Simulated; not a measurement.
The same ligand exchange along the group B, Al, Ga, In.

Calculated with an electronic-structure code (gas phase, PBE0-D4/def2-TZVP geometries, no zero-point term in ΔE). CCSD(T)/CBS adds triple-zeta CCSD(T) − MP2 to the extrapolated MP2 energy (def2 sets, frozen cores). This one scheme is used for every species. Elements past krypton have def2 core potentials. For Ga, In outer-core shells are correlated without core-valence functions, which leaves a few kJ/mol of doubt a bond. Scalar relativity is left out up to krypton. One conformer a species, not always the lowest.

```json
{"reaction": "`NB(Cl)Cl` + `N=C=O` → `O=C=NB(Cl)Cl` + NH₃", "HF/CBS(def2) (kJ/mol)": "28"}
{"reaction": "`[NH2][Al]([Cl])[Cl]` + `N=C=O` → `O=C=[N][Al]([Cl])[Cl]` + NH₃", "HF/CBS(def2) (kJ/mol)": "-54"}
{"reaction": "`[NH2][Ga]([Cl])[Cl]` + `N=C=O` → `O=C=[N][Ga]([Cl])[Cl]` + NH₃", "HF/CBS(def2) (kJ/mol)": "-40"}
{"reaction": "`[NH2][In]([Cl])[Cl]` + `N=C=O` → `O=C=[N][In]([Cl])[Cl]` + NH₃", "HF/CBS(def2) (kJ/mol)": "-57"}
```

(1) Give the CCSD(T)/CBS values in the same order. (Estimate.)

Largest T1 diagnostic: 0.018, for `N=C=O`.

## Answers

(1) The program gave: 28, -43, -27, -42 kJ/mol.

Wall-clock times of runs on species here (4 to 6 atoms): PBE0-D4/def2-TZVP relaxation (10 runs), 2.4 to 45 s each; PBE0-D4/def2-TZVP vibrational analysis (10 runs), 7.5 s to 2.7 min each. They ran on 2 to 4 threads of various AMD EPYC and Arm Neoverse processors (where recorded). Some hosts were shared with other jobs. The program was a development build.
